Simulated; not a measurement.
All-electron atom: Bk+ in [Rn] 5f9 7s1.

Calculated with a radial shooting solver on a logarithmic mesh with Libxc functionals: scalar-relativistic Kohn-Sham, exchange-only B88, spin-polarised, spherical densities, finite nucleus; open shells are filled with parallel spins first (spin-orbit coupling, left out, can overturn this in heavy ions); Fermi nuclear charge, rms radius 5.82 fm (estimated from 0.836 A^(1/3) + 0.57 fm).

Energy parts (hartree):
total: -32044.0493
kinetic: 38542.8739
electron-nucleus: -81888.7955
Hartree: 11817.6441
exchange: -515.7717

Orbitals (lengths in bohr, moments of r in powers of bohr; <r^-3> diverges for s and p1/2; r(90%) holds 90 % of the orbital's charge):
orbital	occ.	eigenvalue (hartree)	r(90%)	<r^-3>
1s up	1	-4853.624	0.0235	-
1s down	1	-4853.624	0.0235	-
2s up	1	-926.6100	0.0828	-
2s down	1	-926.6092	0.0828	-
2p up	3	-755.1292	0.0819	59700
2p down	3	-755.1285	0.0819	59700
3s up	1	-238.0282	0.201	-
3s down	1	-238.0060	0.201	-
3p up	3	-191.0029	0.212	14790
3p down	3	-190.9795	0.212	14790
3d up	5	-153.3790	0.200	1562
3d down	5	-153.3605	0.200	1562
4s up	1	-62.59818	0.420	-
4s down	1	-62.58358	0.420	-
4p up	3	-47.26425	0.460	3999
4p down	3	-47.25195	0.460	3998
4d up	5	-32.95068	0.487	389.0
4d down	5	-32.93692	0.487	389.0
4f up	7	-18.20302	0.495	88.89
4f down	7	-18.18125	0.495	88.88
5s up	1	-14.36008	0.848	-
5s down	1	-14.28683	0.846	-
5p up	3	-9.50441	0.966	1001
5p down	3	-9.40926	0.964	1009
5d up	5	-4.69976	1.15	80.86
5d down	5	-4.58566	1.15	81.62
6s up	1	-2.23817	1.89	-
6s down	1	-2.12766	1.90	-
6p up	3	-1.10743	2.44	151.1
6p down	3	-1.02185	2.47	144.9
5f up	7	-0.37432	2.01	8.834
7s up	1	-0.34067	5.27	-
7s down	0	-0.27946	5.49	-
5f down	2	-0.26016	2.10	8.602

The highest occupied level is 5f down at -7.079 eV. The configuration is held as typed, so some empty levels lie below it. The density falls to 0.001 e/bohr^3 at r = 4.47 bohr. The spin density at the nucleus is 226.7 e/bohr^3 (1s 0.8, 2s -2.2, 3s -18.2, 4s 17.0, 5s -71.7, 6s 53.3, 7s 247.7). Spin moment in Bohr magnetons: 6.

The calculation behind this took 0.37 s (wall time) on one thread (processor not recorded).
